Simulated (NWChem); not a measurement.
```json
[
 {"": "A", "SMILES": "C=[CH][GaH][OH]", "formula": "C2H5GaO", "geometry optimised at": "PBE0/def2-SVP"},
 {"": "B", "SMILES": "C(B(N)O)C", "formula": "C2H8BNO", "geometry optimised at": "PBE0/def2-SVP"},
 {"": "C", "SMILES": "[Cl][Mg][I]", "formula": "MgICl", "geometry optimised at": "PBE0/def2-SVP"},
 {"": "D", "SMILES": "[Cl][BiH][Cl]", "formula": "BiHCl2", "geometry optimised at": "PBE0/def2-SVP"}
]
```

Task: Rank by dipole moment, lowest first, as NWChem gives it at M06-2X/def2-SVP; def2 core potentials past Kr. Flexible species stand in one conformer each, which need not be the lowest.

Result: C (0.40 D), A (2.29 D), B (2.79 D), D (4.38 D)
